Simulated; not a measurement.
The numbers below are computed, except where a source is named.
Ionisation of Bh+, [Rn] 5f14 6d4 7s2, to Bh2+, [Rn] 5f14 6d4 7s1, under several functionals. Dirac Kohn-Sham, spin-unpolarised, spherical densities, finite nucleus; open shells fill j = l - 1/2 first; a radial shooting solver on a logarithmic mesh with Libxc functionals.

functional                                        E(Bh+) (hartree)  Exc (hartree)  IE (eV)  -e(HOMO) (eV)  <r> HOMO (bohr)  IE error (eV)
LDA (Slater exchange, Perdew-Zunger correlation)       -41772.4964      -620.2657   18.799         13.862            1.990         +1.299
exchange-only B88                                      -41788.1999      -636.1005   17.641         12.562            2.011         +0.141
BP86                                                   -41796.1436      -644.1132   18.669         13.724            1.994         +1.169
AM05                                                   -41773.7164      -621.4993   18.482         13.612            1.988         +0.982
XLYP                                                   -41795.9716      -643.9277   18.449         13.450            2.000         +0.949
Wu-Cohen GGA                                           -41790.0830      -638.0049   18.561         13.644            1.992         +1.061
PBEsol                                                 -41782.9929      -630.8476   18.540         13.638            1.991         +1.040
LDA (Slater exchange, Perdew-Wang correlation)         -41772.4784      -620.2472   18.792         13.861            1.990         +1.292

NIST Atomic Spectra Database: 17.5 eV (semi-empirical). Closest: exchange-only B88. The Delta-SCF values span 1.16 eV, the total energies 23.67 hartree. The highest occupied level is 6d3/2. Spin polarisation and multiplet splitting are left out, so open shells lie too high by an amount that depends on their filling.

Beside tabulated values, note that spin-unpolarised runs miss the spin-polarisation part of the exchange energy of open shells.

Timing: 16 timed runs behind this took 0.16 to 0.2 s of wall time each (median 0.17 s), on one thread (processor not recorded).
